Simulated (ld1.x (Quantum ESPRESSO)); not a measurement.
Results of a calculation; reference values are marked as such.
# Pseudopotentials across the periodic table

Generated with ld1.x 7.5 (TM, RRKJ, ultrasoft, PAW), atompaw 4.2 or ONCVPSP 4.0.1. The cutoff is in Ry: for ld1.x and atompaw files where the sum of valence levels is converged to 10 mRy in a Bessel basis, for ONCV files where the hardest occupied wave has 1 mHa per electron of residual kinetic energy. The error is the largest all-electron minus pseudo excitation energy over each file’s own four to seven test configurations (ionisations up to +4, promotions, holes and added fractions of an electron), all of which were solved. The labels leave out finer settings (local radius, basis sizes, second energies), which also bear on the numbers. Spin-polarised tests are not counted. The rows are a selection from randomly drawn settings: files with unsolved tests, undetermined cutoffs or missed reference levels are left out.

| element | potential | cutoff (Ry) | largest error (meV) | bound ghosts |
| --- | --- | --- | --- | --- |
| B | PAW, PBEsol, scalar-relativistic, rc 1.30/2.80 (sp), local smoothed, core correction yes, reference 2s2 2p1 | 15 | -6.3 | none |
| Ru | TM semilocal, PBE, non-relativistic, rc 3.10/2.75/1.55 (spd), local p, core correction yes, reference 4d7 5s0.5 5p0.5 | 55 | -1245 | none |
| Ag | TM, PBEsol, scalar-relativistic, rc 1.50/1.65/1.75 (spd), local smoothed, core correction yes, reference 4s2 4p6 4d8 5s0 5p0 | 70 | +1040 | none |
| Os | RRKJ, PBEsol, scalar-relativistic, rc 1.45/1.05/1.70 (spd), local p, core correction yes, reference 5s2 5p6 5d6 6s0 6p0 | 120 | +1033 | none |
| At | PAW, BLYP, scalar-relativistic, rc 1.95/2.35/2.05 (spd), local smoothed, core correction yes, reference 5d10 6s1 6p6 | 30 | -95 | none |

(1) Fill in the row for Cl: ultrasoft, PBE, scalar-relativistic, rc 1.15/1.55/1.30 (spd), local smoothed, core correction yes, reference 3s2 3p5.

## Answers

(1) cutoff 30 Ry, largest error +24 meV, bound ghosts: none.

Run times: 6 timed runs behind this took 1.3 to 5 s of wall time each (median 2.4 s), on one thread (processor not recorded).
